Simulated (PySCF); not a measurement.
A calculated (BP86, PySCF 2.14, ANO-RCC-VTZP, scalar relativity by spin-free X2C-1e) atom or ion has these occupied shells.

| shell | electrons | orbital energy (eV) | rms radius, mean of both spins (bohr) |
| --- | --- | --- | --- |
| 1s α | 1 | -128070.0 | 0.0143 |
| 1s β | 1 | -128070.0 | 0.0143 |
| 2s α | 1 | -24337.8 | 0.0580 |
| 2s β | 1 | -24337.7 | 0.0580 |
| 2p α | 3 | -20109.2 | 0.0552 |
| 2p β | 3 | -20109.2 | 0.0552 |
| 3s α | 1 | -6233.5 | 0.148 |
| 3s β | 1 | -6232.7 | 0.148 |
| 3p α | 3 | -5065.3 | 0.154 |
| 3p β | 3 | -5064.5 | 0.154 |
| 3d α | 5 | -4033.6 | 0.142 |
| 3d β | 5 | -4032.9 | 0.142 |
| 4s α | 1 | -1629.3 | 0.318 |
| 4s β | 1 | -1628.8 | 0.318 |
| 4p α | 3 | -1245.4 | 0.343 |
| 4p β | 3 | -1245.0 | 0.343 |
| 4d α | 5 | -857.58 | 0.359 |
| 4d β | 5 | -857.06 | 0.359 |
| 4f α | 7 | -467.58 | 0.354 |
| 4f β | 7 | -466.78 | 0.354 |
| 5s α | 1 | -370.73 | 0.650 |
| 5s β | 1 | -368.10 | 0.650 |
| 5p α | 3 | -248.89 | 0.731 |
| 5p β | 3 | -245.54 | 0.731 |
| 5d α | 5 | -120.38 | 0.858 |
| 5d β | 5 | -116.35 | 0.858 |
| 6s α | 1 | -55.353 | 1.43 |
| 6s β | 1 | -51.396 | 1.43 |
| 6p α | 3 | -25.964 | 1.79 |
| 6p β | 3 | -22.710 | 1.79 |
| 5f α | 7 | -6.692 | 1.36 |
| 7s α | 1 | -4.493 | 4.07 |
| 6d α | 2 | -2.074 | 3.34 |

Question: Name the element and its charge.

Answer: Cm (curium, neutral), in [Rn] 5f7 6d2 7s1, high-spin 11F determinant (an excited configuration).
